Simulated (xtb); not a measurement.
C₅H₇ (SMILES [CH]1CC12CC2), doublet, at a GFN2-xTB geometry.

xtb was given this input:
```
$ xtb mol.xyz --gfn 0 --uhf 1 --json

# file mol.xyz
12

C     -0.00592064     0.06255727     0.04919876
C      0.05276925     0.74146840     1.29776337
C     -0.04143606    -0.73565075     1.32173897
C      0.71684363     0.01914460    -1.25871358
C     -0.78709602     0.06699964    -1.21998696
H      0.71989492     1.44391333     1.74538562
H     -0.98300469    -1.19090749     1.60534724
H      0.81949464    -1.32985821     1.61492175
H      1.19255360    -0.91053662    -1.53692256
H      1.25302117     0.90112219    -1.57731201
H     -1.33584518    -0.82610055    -1.48128458
H     -1.27707539     0.98525249    -1.51013864
```

Task: Estimate the total energy that GFN0-xTB in xtb returns for this input.

Result: -14.2897 Eh

Task: What is the computed partial charges in atom order (GFN0-xTB)?

Result: C1 0.19, C2 -0.25, C3 -0.17, C4 -0.23, C5 -0.22, H6 0.12, H7 0.09, H8 0.08, H9 0.09, H10 0.10, H11 0.09, H12 0.10
